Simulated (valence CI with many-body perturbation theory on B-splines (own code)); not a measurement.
Values are calculated unless marked as measured or tabulated.
**Hyperfine factors and g values of Ra¹⁴⁺**

Level of theory: relativistic CI+MBPT: six valence electrons over a frozen Dirac-Fock core [Xe] 4f14, a basis of 7 s, 7 p, 8 d, 6 f, 4 g, 1 h functions for each j, with the one-electron correlation potential Σ1 (screened to all orders), the two-electron term Σ2, the three-electron term Σ3, Breit, model QED; selected single and double excitations, second order for the rest, scaled by the run's own slope (own B-spline code, finite nucleus).

No measured spectrum was set against this ion. As an estimate, terms of the open shell hold to 2 to 4 % of their energy, and close levels can change places. Core correlation moves these levels by up to 2700 cm⁻¹, and in measured spectra 5 to 20 % of such shifts remained as error; rates that hang on mixing are uncertain with them. Not all symmetries were solved, so the list stops early. Among the levels kept, up to 740 cm⁻¹ of a level comes from second order outside the variational space, and about a tenth of that is noise between levels of different J, which matters for small intervals. Only levels of the ground parity were solved; by the run's estimate the other parity begins above the list, which can be wrong where configurations are misplaced.

A/g_I is the dipole constant over the nuclear g factor μ/I (μ in nuclear magnetons, uniformly magnetised nucleus), B/Q the quadrupole constant per barn. Both hold the static response of the core; the bare values leave it out. Large factors of s and p1/2 electrons are usually good to 5 to 10 %; those of open d and f shells near neutrality can be off by tens of per cent, and small factors of p3/2, d and f electrons come from cancelling terms and can be off by a factor of two or in sign, in half-filled shells by more. B is blank for J = 1/2, where it vanishes, and for nearly pure S terms. Energies count from the lowest level. Levels with J = 0 are left out.

Levels are named by their leading jj configuration (3d3/2^4 stands for four electrons in 3d with j = 3/2), which in mixed levels can hold well under half, so a name can repeat and another be missing.

| Level | E (eV) | g | A/g_I (MHz) | A/g_I bare | B/Q (MHz/b) | B/Q bare |
| --- | --- | --- | --- | --- | --- | --- |
| (5d3/2^4 5d5/2^2) J=4 | 0.0000 | 1.312 | 1210 | 2660 | 5890 | 5220 |
| (5d3/2^4 5d5/2^2) J=2 | 1.308 | 1.324 | 1140 | 2640 | -2780 | -2410 |
| (5d3/2^3 5d5/2^3) J=3 | 5.010 | 1.405 | -212 | 1510 | 318 | 265 |
| (5d3/2^3 5d5/2^3) J=4 | 5.784 | 1.149 | 2430 | 3050 | 5150 | 4670 |
| (5d3/2^3 5d5/2^3) J=1 | 5.856 | 1.358 | 855 | 2530 | -2050 | -1750 |
| (5d3/2^3 5d5/2^3) J=5 | 7.236 | 1.130 | 3010 | 3650 | 2900 | 2650 |

The run behind this needed 45 min on one thread of Intel Xeon at 2.3 GHz. The host was shared, so the time is rough.
